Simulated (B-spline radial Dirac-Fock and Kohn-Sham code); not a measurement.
Compton profile of Am⁵³⁺

System: americium as Am⁵³⁺, configuration [Kr] 4d6.

Model: the impulse approximation on configuration-average Dirac-Fock orbitals. Program: a radial finite-basis atomic code. pz is in atomic units of momentum; subshell profiles are per electron, for a selection of subshells; open shells are spread over both j values by their weights.

```
 pz   J total   J 3p3/2   J 4p1/2   J 4p3/2   J 4d5/2
  3     1.453    0.0354    0.0581    0.0616    0.0486
  4     1.365    0.0350    0.0535    0.0552    0.0478
  5     1.258    0.0342    0.0463    0.0459    0.0458
  7     1.017    0.0313    0.0283    0.0249    0.0369
 10    0.7136    0.0239   0.00964   0.00829    0.0179
 15    0.4410    0.0104   0.00550   0.00622   0.00366
 20    0.2865   0.00347   0.00368   0.00292   0.00293
 30    0.1268   0.00162  0.000512  0.000494   0.00143
 40   0.06314   0.00134  0.000330  0.000442  0.000401
 60   0.02118  0.000410  0.000191  0.000149  3.22e-05
100  0.005121  3.24e-05  2.92e-05  1.17e-05    < 1e-6
```

Q: What is the peak value J(0), and which subshell contributes most to it?

A: J(0) = 1.565. The 4p3/2 subshell gives the largest part, 17 %.

Mean momentum ⟨p⟩ by subshell (a.u.): 1s1/2 119, 2s1/2 42.1, 2p1/2 54.5, 2p3/2 43.0, 3s1/2 21.1, 3p1/2 25.0, 3p3/2 21.6, 3d3/2 25.8, 3d5/2 24.8, 4s1/2 12.6, 4p1/2 14.1, 4p3/2 12.9, 4d3/2 14.6, 4d5/2 14.2.

Values without a named source are computed, but for edge energies of neutral atoms, which are taken from tables.
